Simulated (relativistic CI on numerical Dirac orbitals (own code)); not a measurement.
**Calculated levels, Bh45+**

Calculated at this level of theory: Dirac-Coulomb-Breit CI, orbitals from a KLI potential per configuration, model QED (radiative potential, 1s self-energy scaled to tabulated hydrogen-like ionisation energies), unscaled Slater integrals (own radial code, finite nucleus).

CI space (outside the closed core [Kr]): 4d¹⁰4f¹⁴5s², 4d¹⁰4f¹⁴5s5p, 4d¹⁰4f¹⁴5s5d, 4d¹⁰4f¹⁴5s5f, 4d¹⁰4f¹⁴5s5g, 4d¹⁰4f¹⁴5p5d, 4d¹⁰4f¹³5s²5p, 4d¹⁰4f¹⁴5s6s, 4d¹⁰4f¹³5s²5d, 4d¹⁰4f¹⁴5p5g, 4d¹⁰4f¹⁴5d5f, 4d¹⁰4f¹⁴5s6p, 4d¹⁰4f¹³5s²5f, 4d¹⁰4f¹⁴5s6d, 4d⁹4f¹⁴5s²5p, 4d¹⁰4f¹³5s²6s, 4d¹⁰4f¹⁴5s6f, 4d¹⁰4f¹⁴5p², 4d¹⁰4f¹³5p³, 4d¹⁰4f¹⁴5d², 4d¹⁰4f¹³5p5d², 4d¹⁰4f¹⁴5f², 4d¹⁰4f¹³5p5f², 4d¹⁰4f¹⁴5p5f, 4d¹⁰4f¹³5p²5f, 4d¹⁰4f¹⁴5g², 4d¹⁰4f¹³5p5g², 4d¹⁰4f¹⁴5d5g, 4d¹⁰4f¹³5p5d5g. Double excitations out of closed p, d and f shells are left out; levels of such configurations are missing from the list, as are those of other unlisted configurations, and high levels can miss mixing partners. These lack a partner that the ground configuration has and come out too high: 4d¹⁰4f¹³5s²5d, 4d⁹4f¹⁴5s²5p, 4d¹⁰4f¹³5s²6s, 4d¹⁰4f¹³5s²5f.

| No. | Configuration | Term | J | E (Ry) | % | Landé g | Lifetime (s) | jj configuration (%) |
| --- | --- | --- | --- | --- | --- | --- | --- | --- |
| 1 | 4d¹⁰4f¹⁴5s² | ¹S | 0 | 0.0000 | 100 |  |  | closed (100) |
| 2 | 4d¹⁰4f¹⁴5s5p | ³P° | 0 | 6.6927 | 100 |  |  | 5s 5p1/2 (100) |
| 3 | 4d¹⁰4f¹⁴5s5p | ³P° | 1 | 7.2219 | 71 | 1.347 | 2.75e-11 | 5s 5p1/2 (100) |
| 4 | 4d¹⁰4f¹⁴5p² | ³P | 0 | 15.0398 | 68 |  | 5.34e-12 | 5p1/2^2 (100) |
| 5 | 4d¹⁰4f¹⁴5s5p | ³P° | 2 | 21.6652 | 100 | 1.496 | 1.96e-08 | 5s 5p3/2 (100) |
| 6 | 4d¹⁰4f¹⁴5s5p | ¹P° | 1 | 22.6366 | 71 | 1.142 | 3.31e-13 | 5s 5p3/2 (100) |
| 7 | 4d¹⁰4f¹⁴5p² | ³P | 1 | 29.4987 | 100 | 1.497 | 4.35e-13 | 5p1/2 5p3/2 (100) |
| 8 | 4d¹⁰4f¹⁴5p² | ¹D | 2 | 29.6123 | 64 | 1.160 | 6.59e-13 | 5p1/2 5p3/2 (97) |
| 9 | 4d¹⁰4f¹³5s²5p | ³D | 3 | 31.1960 | 56 | 1.198 | 2.17e-08 | 4f7/2^7 5p1/2 (100) |
| 10 | 4d¹⁰4f¹³5s²5p | ³G | 4 | 31.2419 | 42 | 1.074 | 1.91e-03 | 4f7/2^7 5p1/2 (100) |
| 11 | 4d¹⁰4f¹³5s²5p | ³G | 3 | 33.3009 | 74 | 0.814 | 1.84e-07 | 4f5/2^5 4f7/2^8 5p1/2 (100) |
| 12 | 4d¹⁰4f¹⁴5s5d | ³D | 1 | 33.3330 | 100 | 0.495 | 2.69e-13 | 5s 5d3/2 (100) |
| 13 | 4d¹⁰4f¹³5s²5p | ³F | 2 | 33.3933 | 35 | 0.926 | 1.31e-12 | 4f5/2^5 4f7/2^8 5p1/2 (82) |
| 14 | 4d¹⁰4f¹⁴5s5d | ³D | 2 | 33.6297 | 59 | 1.077 | 2.91e-13 | 5s 5d3/2 (79) |
| 15 | 4d¹⁰4f¹⁴5s5d | ³D | 3 | 35.9545 | 100 | 1.329 | 1.21e-12 | 5s 5d5/2 (100) |
| 16 | 4d¹⁰4f¹⁴5s5d | ¹D | 2 | 36.4091 | 70 | 1.051 | 1.03e-12 | 5s 5d5/2 (97) |
| 17 | 4d¹⁰4f¹⁴5p5d | ³F° | 2 | 40.4875 | 75 | 0.757 | 7.87e-12 | 5p1/2 5d3/2 (100) |
| 18 | 4d¹⁰4f¹⁴5p5d | ³D° | 1 | 41.4894 | 52 | 0.825 | 2.07e-13 | 5p1/2 5d3/2 (100) |
| 19 | 4d¹⁰4f¹⁴5p5d | ³P° | 2 | 43.6562 | 48 | 1.283 | 1.12e-12 | 5p1/2 5d5/2 (100) |
| 20 | 4d¹⁰4f¹⁴5p5d | ³F° | 3 | 43.6906 | 49 | 1.108 | 1.43e-12 | 5p1/2 5d5/2 (99) |
| 21 | 4d¹⁰4f¹⁴5p² | ³P | 2 | 44.5376 | 65 | 1.320 | 2.26e-13 | 5p3/2^2 (99) |
| 22 | 4d¹⁰4f¹⁴5p² | ¹S | 0 | 45.0588 | 68 |  | 2.45e-13 | 5p3/2^2 (100) |
| 23 | 4d¹⁰4f¹³5s²5p | ³G | 5 | 46.1630 | 100 | 1.193 | 1.93e-08 | 4f7/2^7 5p3/2 (100) |
| 24 | 4d¹⁰4f¹³5s²5p | ¹D | 2 | 46.2198 | 54 | 1.052 | 1.28e-09 | 4f7/2^7 5p3/2 (99) |
| 25 | 4d¹⁰4f¹³5s²5p | ¹F | 3 | 46.3361 | 43 | 1.133 | 7.02e-09 | 4f7/2^7 5p3/2 (100) |
| 26 | 4d¹⁰4f¹³5s²5p | ³F | 4 | 46.4669 | 71 | 1.174 | 1.86e-08 | 4f7/2^7 5p3/2 (100) |
| 27 | 4d¹⁰4f¹³5s²5p | ³D | 1 | 48.1585 | 100 | 0.487 | 2.37e-09 | 4f5/2^5 4f7/2^8 5p3/2 (100) |
| 28 | 4d¹⁰4f¹³5s²5p | ³G | 4 | 48.3411 | 53 | 1.030 | 1.91e-08 | 4f5/2^5 4f7/2^8 5p3/2 (100) |
| 29 | 4d¹⁰4f¹³5s²5p | ³F | 2 | 48.4492 | 54 | 0.869 | 3.28e-09 | 4f5/2^5 4f7/2^8 5p3/2 (99) |
| 30 | 4d¹⁰4f¹³5s²5p | ³F | 3 | 48.5556 | 49 | 0.988 | 1.71e-08 | 4f5/2^5 4f7/2^8 5p3/2 (100) |
| 31 | 4d¹⁰4f¹⁴5s5f | ³F° | 2 | 49.9495 | 100 | 0.664 | 6.90e-13 | 5s 5f5/2 (100) |
| 32 | 4d¹⁰4f¹⁴5s5f | ³F° | 3 | 49.9707 | 70 | 1.054 | 8.74e-13 | 5s 5f5/2 (97) |
| 33 | 4d¹⁰4f¹⁴5s5f | ³F° | 4 | 50.6212 | 100 | 1.246 | 1.10e-12 | 5s 5f7/2 (100) |
| 34 | 4d¹⁰4f¹⁴5s5f | ¹F° | 3 | 50.8814 | 68 | 1.024 | 9.57e-13 | 5s 5f7/2 (96) |
| 35 | 4d¹⁰4f¹⁴5p5d | ³D° | 2 | 55.7866 | 51 | 1.039 | 1.77e-13 | 5p3/2 5d3/2 (99) |
| 36 | 4d¹⁰4f¹⁴5p5d | ³P° | 0 | 55.9511 | 100 |  | 1.83e-13 | 5p3/2 5d3/2 (100) |
| 37 | 4d¹⁰4f¹⁴5p5d | ³P° | 1 | 56.0548 | 59 | 1.109 | 1.79e-13 | 5p3/2 5d3/2 (99) |
| 38 | 4d¹⁰4f¹⁴5p5d | ³F° | 3 | 56.1432 | 49 | 1.096 | 1.68e-13 | 5p3/2 5d3/2 (95) |
| 39 | 4d¹⁰4f¹⁴5p5f | ³G | 3 | 57.1314 | 73 | 0.820 | 7.49e-13 | 5p1/2 5f5/2 (99) |
| 40 | 4d¹⁰4f¹⁴5p5f | ³F | 2 | 57.5343 | 46 | 0.879 | 7.68e-13 | 5p1/2 5f5/2 (99) |
| 41 | 4d¹⁰4f¹³5s²5d | ³P° | 2 | 57.7666 | 62 | 1.340 | 3.10e-13 | 4f7/2^7 5d3/2 (98) |
| 42 | 4d¹⁰4f¹⁴5p5d | ³F° | 4 | 57.9502 | 100 | 1.246 | 4.46e-13 | 5p3/2 5d5/2 (100) |
| 43 | 4d¹⁰4f¹³5s²5d | ³H° | 5 | 57.9978 | 50 | 1.029 | 2.64e-13 | 4f7/2^7 5d3/2 (100) |
| 44 | 4d¹⁰4f¹⁴5p5f | ³G | 4 | 58.0680 | 42 | 1.080 | 1.22e-12 | 5p1/2 5f7/2 (98) |
| 45 | 4d¹⁰4f¹⁴5p5f | ³D | 3 | 58.0771 | 53 | 1.197 | 9.83e-13 | 5p1/2 5f7/2 (100) |

Energies count from the lowest computed level; ° marks odd parity; lifetimes are radiative, by E1, M1, E2, M2, E3 decay to levels of this space only; some are left blank where a channel outside the calculation adds to the decay or the decay crosses a small, uncertain gap. Filled j subshells are mostly left out of the jj labels.

The mean weight of the leading LS term, summed over parents, in these 45 levels is 69 %, and that of the leading jj configuration (from the same eigenvectors) 98 %, so jj coupling describes them better and the LS labels are nominal.

At this charge energies of transitions that change n are usually good to better than 1 %, and those within a shell (Δn = 0) to a few per cent.

LS names give the leading component of a level, which can be under half, so a name can repeat, a term be missing and a line seem to break the LS rules.

The calculation behind this needed 6.5 s on one thread of Arm Neoverse V2. The host was shared, so the time is rough.
